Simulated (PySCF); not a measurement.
Structure problem from calculated spectra and properties.

Formula: C3H8Sn.

- Valence photoelectron: vertical ionisation energy: 8.84 eV [ΔSCF wB97X-D/def2-SVPD]
- UV, first state: lowest singlet excitation: 6.36 eV (195 nm, f = 0.481) [TDDFT wB97X-D/def2-SVPD]
- 13C NMR: chemical shifts (computed TMS as zero) by class: 146.2 (1 C), 118.3 (1 C), 21.1 (1 C) ppm [GIAO B3LYP/pcSseg-1 (def2-TZVP on Sn)]
- Dipole: 0.51 D [wB97X-D/def2-SVPD]
- Polarisability: 82.7 au [wB97X-D/def2-SVPD]
- Triplet: lowest triplet excitation (Tamm–Dancoff): 4.19 eV [TDA wB97X-D/def2-SVPD]
- Rotational structure: rotational constants A, B, C: 12.951, 1.594, 1.532 GHz [PBE0-D3(BJ)/def2-SVP]
- 1H NMR: chemical shifts (computed TMS as zero) by class: 6.12 (1 H), 5.15 (1 H), 4.99 (1 H), 4.51 (3 H), 2.01 (2 H) ppm [GIAO B3LYP/pcSseg-1 (def2-TZVP on Sn)]

Gas-phase values; electronic properties from PySCF, density fitting. Levels stand in brackets. Isolated species at its PBE0-D3(BJ)/def2-SVP geometry (one conformer only). Atoms past krypton carry effective core potentials; spin–orbit coupling is left out. NMR classes are plain means over equivalent atoms (diastereotopic ones count apart unless rotation or inversion swaps them), as if these changed places fast.

Problem. Give a SMILES that accounts for the data.

Solution. 3 carbons fall into 3 classes; from least to most shielded: carbon bonded to 2 C and H (146.2 ppm), carbon bonded to C and 2 H (118.3 ppm), carbon bonded to C, Sn and 2 H (21.1 ppm). Hydrogen classes from least to most shielded: 1 H on a carbon bonded to 2 C and H (6.12 ppm), 1 H on a carbon bonded to C and 2 H (5.15 ppm), 1 H on a carbon bonded to C and 2 H (4.99 ppm), 3 H on a tin bonded to C and 3 H (4.51 ppm), 2 H on a carbon bonded to C, Sn and 2 H (2.01 ppm). The optimised geometry has point group C1 and is an asymmetric top. Structure: Sn(eta1-allyl)H3, `C=C[CH2][SnH3]`. Computed isomers that give other values at the same levels: `[H][Sn]([H])([CH3])[CH]=C` (vertical ionisation energy: 9.84 eV). The assignments are read from this structure; whether some other isomer fits the data as well wasn't checked. NMR values of atoms bound to Sn lack the spin–orbit term that these neighbours bring.

Wall times with 12 atoms in the input: B3LYP/pcSseg-1 Sn:def2-TZVP NMR shielding, 9.2 s; PBE0-D3(BJ)/def2-SVP geometry optimisation, 25 s; TDDFT wB97X-D/def2-SVPD (2 runs), 26 to 57 s each. They ran on one thread (processor not recorded). The times give a sense of scale, and aren't a controlled comparison.
